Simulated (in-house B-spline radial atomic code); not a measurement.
Whole-atom quantities along the 59-electron series, configuration 1s2 2s2 2p6 3s2 3p6 3d10 4s2 4p6 4d10 4f5/2(6) 4f7/2(7). Breit and QED terms are first order and not part of the total energy; the density at the nucleus is averaged over the nuclear charge. Computed with an all-electron radial atomic-structure program (B-spline basis): Dirac-Hartree-Fock, jj configuration that fills j = l - 1/2 first, finite nuclei.

For ions that NIST doesn't list, the configuration is carried over from the isoelectronic series.

```
  ion    Z  E/Z² (Eh)  Σ<r²> (bohr²)  n(0)/Z³ (bohr⁻³)  Lamb diamagnetic shielding (ppm)  repulsion over attraction  Breit energy (eV)  vacuum polarisation (eV)
Rg52+  111    -3.6108         2.4747            19.344                           18848.1                   0.084834            1986.47                   -735.72
Cn53+  112     -3.632         2.4074            20.528                           19223.7                   0.083597            2058.28                   -786.52
Fl55+  114          ?              ?                 ?                                 ?                          ?                  ?                         ?
Mc56+  115          ?              ?                 ?                                 ?                          ?                  ?                         ?
Lv57+  116    -3.7206         2.1625            26.315                           20854.1                   0.078642            2372.08                  -1032.35
Ts58+  117    -3.7439         2.1067             28.08                           21298.2                   0.077399            2457.86                  -1106.48
Og59+  118    -3.7677         2.0529            29.986                           21758.6                   0.076154            2546.88                  -1186.55
```

Q: Fill in the row of Fl55+.

A: E/Z² (Eh): -3.6755; Σ<r²> (bohr²): 2.2804; n(0)/Z³ (bohr⁻³): 23.186; Lamb diamagnetic shielding (ppm): 20011.6; repulsion over attraction: 0.081123; Breit energy (eV): 2209.61; vacuum polarisation (eV): -900.13.

Q: Fill in the row of Mc56+.

A: E/Z² (Eh): -3.6979; Σ<r²> (bohr²): 2.2203; n(0)/Z³ (bohr⁻³): 24.731; Lamb diamagnetic shielding (ppm): 20426.3; repulsion over attraction: 0.07988; Breit energy (eV): 2289.44; vacuum polarisation (eV): -964.03.

Q: With what power of Z does the column «vacuum polarisation (eV)» change over this range?

A: A fit of the logarithm of its size against log Z from Z = 111 to 118 has slope 7.81.

Time and hardware: 7 timed runs behind this took 0.51 to 0.84 s of wall time each (median 0.79 s), on one thread (processor not recorded).
